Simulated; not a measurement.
Reaction (redistribution): `CBO[SiH](O)F` + `C=C[Si](N)(O)[SiH3]` → `CBO[SiH](N)F` + `C=C[Si](O)(O)[SiH3]`

Isolated molecules relaxed with PBE0-D4/def2-TZVP; ΔE leaves out vibrations. CCSD(T)/CBS is the MP2 limit (def2-TZVPP, def2-QZVPP) plus CCSD(T) − MP2 in def2-TZVPP, frozen cores. DFT in def2-TZVPP. Each species was taken in one conformer, which may not be the lowest.

Question: Is it downhill or uphill in electronic energy at CCSD(T)/CBS, and by how much? (Best estimate.)

Answer: The calculation gave: Nearly level: ΔE = +0.3 kcal/mol.

Question: What do these levels give: PBE-D4, r2SCAN-D4, B2PLYP, HF/CBS(def2), MP2/CBS(def2), CCSD/CBS(def2)? (Estimate.)

Answer: The calculation gave: PBE-D4 -0.1, r2SCAN-D4 -0.1, B2PLYP 0.0, HF/CBS(def2) 0.2, MP2/CBS(def2) 0.5, CCSD/CBS(def2) 0.3 kcal/mol.

Largest T1 diagnostic among the species: 0.013.

Wall times of runs on species here: PBE0-D4/def2-TZVP relaxation (4 runs), 32 to 65 s each. They ran on 2 to 4 threads of AMD EPYC 7R13 or AMD EPYC 9R45, plus one NVIDIA H100 GPU for 3 of the runs. Shared hosts and GPUs; development build.
